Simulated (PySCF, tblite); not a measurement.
Isomers of C8H14F2, one GFN2-xTB conformer each. Single-point energies are computed at PBE0/pcSseg-1 (PySCF, gas phase, no added dispersion term), electronic only.

```csv
SMILES,GFN2-xTB relative energy (kcal/mol)
FC1(F)CCCCCCC1,0.0
CC(C)(C)C1(C(F)F)CC1,20.1
F[C@H]1CCC[C@H](F)CCC1,4.1
FC(F)C1CCCCCC1,0.4
C/C=C/C(C)(C)CC(F)F,21.4
C/C=C\C(C)(C)CC(F)F,24.8
FC[C@@H]1CCCC[C@@H](F)C1,1.1
C/C(F)=C(\CF)C(C)(C)C,23.4
```

Conformers: `[F:1][C:2]1([F:3])[CH2:4][CH2:5][CH2:6][CH2:7][CH2:8][CH2:9][CH2:10]1` with F1–C2–C4–C5 -170°, C2–C4–C5–C6 -64°, C4–C5–C6–C7 -45°, C5–C6–C7–C8 103°; `[CH3:1][C:2]([CH3:3])([CH3:4])[C:5]1([CH:6]([F:7])[F:8])[CH2:9][CH2:10]1` with C2–C5–C6–F7 45°; `[F:1][C@H:2]1[CH2:3][CH2:4][CH2:5][C@H:6]([F:7])[CH2:8][CH2:9][CH2:10]1` with F1–C2–C3–C4 -174°, C2–C3–C4–C5 43°, C3–C4–C5–C6 -102°, C4–C5–C6–F7 -170°; `[F:1][CH:2]([F:3])[CH:4]1[CH2:5][CH2:6][CH2:7][CH2:8][CH2:9][CH2:10]1` with F1–C2–C4–C5 -57°, C2–C4–C5–C6 -162°, C4–C5–C6–C7 -40°, C5–C6–C7–C8 89°, C6–C7–C8–C9 -72°; `[CH3:1]/[CH:2]=[CH:3]/[C:4]([CH3:5])([CH3:6])[CH2:7][CH:8]([F:9])[F:10]` with C2–C3–C4–C5 -1°, C3–C4–C7–C8 60°, C4–C7–C8–F9 -159°; `[CH3:1]/[CH:2]=[CH:3]\[C:4]([CH3:5])([CH3:6])[CH2:7][CH:8]([F:9])[F:10]` with C2–C3–C4–C5 -68°, C3–C4–C7–C8 50°, C4–C7–C8–F9 82°; `[F:1][CH2:2][C@@H:3]1[CH2:4][CH2:5][CH2:6][CH2:7][C@@H:8]([F:9])[CH2:10]1` with F1–C2–C3–C4 62°, C2–C3–C4–C5 166°, C3–C4–C5–C6 57°, C4–C5–C6–C7 -74°, C5–C6–C7–C8 87°; `[CH3:1]/[C:2]([F:3])=[C:4](\[CH2:5][F:6])[C:7]([CH3:8])([CH3:9])[CH3:10]` with C2–C4–C5–F6 -70°.

Q: What does PBE0/pcSseg-1 give for the same structures?

A: 
| SMILES | PBE0/pcSseg-1 E (Eh) | PBE0/pcSseg-1 (kcal/mol) | GFN2-xTB (kcal/mol) | point group |
| --- | --- | --- | --- | --- |
| FC1(F)CCCCCCC1 | -512.36029 | 0.0 | 0.0 | C1 |
| FC(F)C1CCCCCC1 | -512.35606 | 2.7 | 0.4 | C1 |
| FC[C@@H]1CCCC[C@@H](F)C1 | -512.34594 | 9.0 | 1.1 | C1 |
| F[C@H]1CCC[C@H](F)CCC1 | -512.34405 | 10.2 | 4.1 | Cs |
| C/C=C/C(C)(C)CC(F)F | -512.33097 | 18.4 | 21.4 | C1 |
| C/C=C\C(C)(C)CC(F)F | -512.32363 | 23.0 | 24.8 | C1 |
| CC(C)(C)C1(C(F)F)CC1 | -512.32164 | 24.3 | 20.1 | C1 |
| C/C(F)=C(\CF)C(C)(C)C | -512.31368 | 29.2 | 23.4 | C1 |

Both levels put the same isomer lowest; measured from each level's own lowest isomer, the values differ by up to 7.9 kcal/mol (FC[C@@H]1CCCC[C@@H](F)C1: 1.1 against 9.0). As drawn, the lowest has two fluorines on one carbon, which the highest lacks; the highest has a C=C bond outside aromatic rings and a quaternary carbon, which the lowest lacks. Neighbours under 2.5 kcal/mol apart (FC[C@@H]1CCCC[C@@H](F)C1 and F[C@H]1CCC[C@H](F)CCC1; C/C=C\C(C)(C)CC(F)F and CC(C)(C)C1(C(F)F)CC1) can change places with a better method, another conformer or zero-point energy. C/C=C/C(C)(C)CC(F)F and C/C=C\C(C)(C)CC(F)F are stereoisomers, 4.6 kcal/mol apart in the conformers taken.

Q: Which frontier levels, dipoles and rotational constants go with these structures?

A: 
```csv
SMILES,"HOMO (eV, PBE0/pcSseg-1)",LUMO (eV),dipole (D),"A, B, C (MHz)"
FC1(F)CCCCCCC1,-8.64,1.27,2.66,"1871, 1108, 851.6"
FC(F)C1CCCCCC1,-8.68,1.32,2.30,"2340, 820.1, 713.2"
FC[C@@H]1CCCC[C@@H](F)C1,-8.58,1.33,1.66,"1692, 1014, 717.1"
F[C@H]1CCC[C@H](F)CCC1,-8.52,1.03,1.84,"2015, 879.2, 729.7"
C/C=C/C(C)(C)CC(F)F,-7.31,0.41,2.56,"1511, 836.4, 689.8"
C/C=C\C(C)(C)CC(F)F,-7.31,0.23,2.48,"1504, 1018, 760.7"
CC(C)(C)C1(C(F)F)CC1,-8.31,1.43,2.13,"1628, 1224, 1028"
C/C(F)=C(\CF)C(C)(C)C,-7.01,0.16,1.48,"1495, 1163, 799.5"
```

Q: What happens when harmonic zero-point energies from GFN2-xTB frequencies are added?

A: 
```csv
SMILES,ZPE (kcal/mol),electronic (kcal/mol),with ZPE (kcal/mol)
FC1(F)CCCCCCC1,131.0,0.0,0.0
FC(F)C1CCCCCC1,131.1,2.7,2.8
FC[C@@H]1CCCC[C@@H](F)C1,130.7,9.0,8.8
F[C@H]1CCC[C@H](F)CCC1,131.0,10.2,10.2
C/C=C/C(C)(C)CC(F)F,127.0,18.4,14.4
C/C=C\C(C)(C)CC(F)F,127.1,23.0,19.1
CC(C)(C)C1(C(F)F)CC1,128.4,24.3,21.7
C/C(F)=C(\CF)C(C)(C)C,127.2,29.2,25.5
```

The zero-point energies span 4.1 kcal/mol. The order is unchanged.

Q: As an exercise, what shares would exp(−E/RT) give at 2000 K from these electronic energies alone (no entropy, no degeneracies)?

A: RT = 3.974 kcal/mol: FC1(F)CCCCCCC1 58.5 %, FC(F)C1CCCCCC1 30.0 %, FC[C@@H]1CCCC[C@@H](F)C1 6.1 %, F[C@H]1CCC[C@H](F)CCC1 4.5 %, C/C=C/C(C)(C)CC(F)F 0.6 %, C/C=C\C(C)(C)CC(F)F 0.2 %, CC(C)(C)C1(C(F)F)CC1 0.1 %, C/C(F)=C(\CF)C(C)(C)C under 0.1 %.

Wall time of the runs with 24 atoms in the input, where recorded: PBE0/pcSseg-1 NMR shielding in PySCF (8 runs), 54 s to 1.9 min each. They ran on one thread of Arm Neoverse N1 (where recorded). Each time covers all that its run computed. Some hosts were shared, so the times are rough.
